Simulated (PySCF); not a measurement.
Al2Cl6, quintet, geometry from GFN2-xTB of the parent state (such geometries of metal compounds can be far from the true shape) (a higher spin typed on purpose: for a closed-shell molecule this is an excited state); DF-SVWN5/6-31G (PySCF).

The PySCF input:
```python
from pyscf import gto, scf, dft

mol = gto.Mole()
mol.atom = '''
    Al    1.62432761   -0.00083972    0.00205142
    Al   -1.62432761    0.00083972   -0.00205142
    Cl    0.00080221    1.55345409    0.00069310
    Cl    2.46850323   -0.00209764    1.84436759
    Cl    2.47315482   -0.00045702   -1.83812661
    Cl   -0.00080221   -1.55345409   -0.00069310
    Cl   -2.47315482    0.00045702    1.83812661
    Cl   -2.46850323    0.00209764   -1.84436759
'''
mol.basis = '6-31g'
mol.spin = 4
mol.verbose = 4
mol.build()

mf = dft.ROKS(mol)
mf.xc = 'lda,vwn'
mf = mf.density_fit(auxbasis='def2-universal-jkfit')
mf.kernel()
```

The log (banner, timings and long lists left out):

```
PySCF version 2.14.0

[INPUT] verbose = 4
[INPUT] num. atoms = 8
[INPUT] num. electrons = 128
[INPUT] charge = 0
[INPUT] spin (= nelec alpha-beta = 2S) = 4
[INPUT] symmetry False subgroup None
[INPUT] Mole.unit = angstrom
[INPUT] Symbol           X                Y                Z      unit          X                Y                Z       unit  Magmom
[...]
nuclear repulsion = 1169.02435268209
number of shells = 56
number of NR pGTOs = 368
number of NR cGTOs = 104
basis = 6-31g
ecp = {}

******** <class 'pyscf.df.df_jk.DFROKS'> ********
method = DFROKS
initial guess = minao
damping factor = 0
level_shift factor = 0
DIIS = <class 'pyscf.scf.diis.CDIIS'>
diis_start_cycle = 1
diis_space = 8
diis_damp = 0
SCF conv_tol = 1e-09
SCF conv_tol_grad = None
SCF max_cycles = 50
direct_scf = False
num. doubly occ = 62  num. singly occ = 4
XC library pyscf.dft.libxc version 7.1.2
    S. Lehtola, C. Steigemann, M. J. T. Oliveira, and M. A. L. Marques,  SoftwareX 7, 1–5 (2018)
XC functionals = lda,vwn
    P. A. M. Dirac,  Math. Proc. Cambridge Philos. Soc. 26, 376 (1930)
    F. Bloch,  Z. Phys. 57, 545 (1929)
    S. H. Vosko, L. Wilk, and M. Nusair,  Can. J. Phys. 58, 1200 (1980)
radial grids:
    Treutler-Ahlrichs [JCP 102, 346 (1995); DOI:10.1063/1.469408] (M4) radial grids

becke partition: Becke, JCP 88, 2547 (1988); DOI:10.1063/1.454033
pruning grids: <function nwchem_prune>
grids dens level: 3
symmetrized grids: False
atomic radii adjust function: <function treutler_atomic_radii_adjust>
small_rho_cutoff = 0
Set gradient conv threshold to 3.16228e-05
tot grids = 151640
init E= -3236.2848287533
[...]
cycle= 1 E= -3234.59856074117  delta_E= 1.69  |g|= 0.44  |ddm|= 4.84
[...]
cycle= 2 E= -3234.09670544367  delta_E= 0.502  |g|= 1.13  |ddm|=  4.7

WARN: HOMO -0.062938146783398 >= LUMO -0.0676689723652036

cycle= 3 E= -3234.69996157592  delta_E= -0.603  |g|= 0.142  |ddm|= 3.86
[...]
cycle= 4 E= -3234.69721247361  delta_E= 0.00275  |g|= 0.152  |ddm|=    4

WARN: HOMO -0.0614526192410377 >= LUMO -0.0617177035404158

cycle= 5 E= -3234.71036613126  delta_E= -0.0132  |g|= 0.0225  |ddm|= 0.291

WARN: HOMO -0.0578717561489024 >= LUMO -0.0603613280816254

cycle= 6 E= -3234.67808034482  delta_E= 0.0323  |g|= 0.209  |ddm|= 0.513

WARN: HOMO -0.0571699549886161 >= LUMO -0.0600687686403923

cycle= 7 E= -3234.71047641026  delta_E= -0.0324  |g|= 0.0183  |ddm|= 0.524

WARN: HOMO -0.0574940963748569 >= LUMO -0.0604089723908717

cycle= 8 E= -3234.71069802965  delta_E= -0.000222  |g|= 0.00647  |ddm|= 0.0391

WARN: HOMO -0.0574316374501708 >= LUMO -0.060154293352162

cycle= 9 E= -3234.71072877698  delta_E= -3.07e-05  |g|= 0.00103  |ddm|= 0.0274

WARN: HOMO -0.0574205041656648 >= LUMO -0.0602402209731586

cycle= 10 E= -3234.71069969026  delta_E= 2.91e-05  |g|= 0.0037  |ddm|= 0.119

WARN: HOMO -0.0574337833317929 >= LUMO -0.0602407074879963

cycle= 11 E= -3234.71068903206  delta_E= 1.07e-05  |g|= 0.0071  |ddm|= 0.096

WARN: HOMO -0.0574336515940311 >= LUMO -0.0602506176156935

cycle= 12 E= -3234.71072297734  delta_E= -3.39e-05  |g|= 0.003  |ddm|= 0.0327

WARN: HOMO -0.0574168148931381 >= LUMO -0.06023382196481

cycle= 13 E= -3234.71072757709  delta_E= -4.6e-06  |g|= 0.00177  |ddm|= 0.0181

WARN: HOMO -0.0574130418955 >= LUMO -0.0602304780514521

cycle= 14 E= -3234.7107284583  delta_E= -8.81e-07  |g|= 0.00141  |ddm|= 0.00219

WARN: HOMO -0.0574228467044994 >= LUMO -0.0602394327726822

cycle= 15 E= -3234.71072954808  delta_E= -1.09e-06  |g|= 0.000703  |ddm|= 0.00199

WARN: HOMO -0.0574158914618075 >= LUMO -0.060233054005725

cycle= 16 E= -3234.71072975651  delta_E= -2.08e-07  |g|= 0.000463  |ddm|= 0.0029

WARN: HOMO -0.057419784379422 >= LUMO -0.0602366145133527

cycle= 17 E= -3234.71072991611  delta_E= -1.6e-07  |g|= 1.67e-05  |ddm|= 0.00124

WARN: HOMO -0.0574200601603835 >= LUMO -0.0602369765711566

cycle= 18 E= -3234.71072991627  delta_E= -1.64e-10  |g|= 8.49e-06  |ddm|= 7.72e-05

WARN: HOMO -0.0574200576203741 >= LUMO -0.060236978217201

Extra cycle  E= -3234.71072984637  delta_E= 6.99e-08  |g|= 0.0003  |ddm|= 0.000584
SCF not converged.
SCF energy = -3234.71072984637
```

The run did not converge; its last values are not results.
